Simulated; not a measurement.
The numbers below are computed, except where a source is named.
Spin polarisation of the 5f7 shell in Am. Start: [Rn] 5f(up 3.5, down 3.5) 7s2; electrons of 5f are moved from spin down to spin up, other shells keep equal spins. Code: a radial shooting solver on a logarithmic mesh with Libxc functionals. Model: scalar-relativistic Kohn-Sham, PBE, spin-polarised, spherical densities, finite nucleus; Fermi nuclear charge, rms radius of each element as measured or else 0.836 A^(1/3) + 0.57 fm.

moment (Bohr magnetons)  E - E(0) (eV)  e(5f up) (eV)  e(5f down) (eV)  7s down minus up (eV)  6p down minus up (eV)
0                                0.000         -2.549           -2.549                 0.000                  0.000
1                               -0.132         -2.801           -2.275                  0.061                  0.397
2                               -0.526         -3.029           -1.977                  0.122                  0.794
3                               -1.184         -3.233           -1.656                  0.184                  1.193
4                               -2.104         -3.409           -1.309                  0.248                  1.594
5                               -3.285         -3.555           -0.935                  0.315                  1.998
6                               -4.724         -3.662           -0.528                  0.385                  2.405
7                               -6.419         -3.712           -0.075                  0.460                  2.814

At moment 7 the spin-polarisation energy is -6.419 eV and the 5f exchange splitting 3.637 eV, that is 0.520 eV per Bohr magneton; E = -I m^2/4 would give I = 0.524 eV.

Time and hardware: 8 timed runs behind this took 0.33 to 0.39 s of wall time each (median 0.34 s), on one thread (processor not recorded).
